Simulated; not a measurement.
Hg II, 79 electrons, occupied as [Xe] 4f14 5d8 6s2 6p1 (not the ground configuration). Method: Dirac Kohn-Sham, PBE, spin-unpolarised, spherical densities, point nucleus; open shells are shared between the two j in proportion to 2j + 1; computed with a radial shooting solver on a logarithmic mesh with Libxc functionals.

X-ray form factor f0, the Fourier transform of the density (f0(0) = 79):

sin(theta)/lambda (1/angstrom)  f0 (electrons)
0.05                                    77.952
0.1                                     75.201
0.15                                    71.541
0.2                                     67.607
0.25                                    63.730
0.3                                     60.045
0.4                                     53.398
0.5                                     47.714
0.6                                     42.883
0.8                                     35.125
1                                       29.071
1.25                                    23.307
1.5                                     19.327
2                                       14.959

Timing: the run behind this needed 0.22 s of wall time on one thread (processor not recorded).
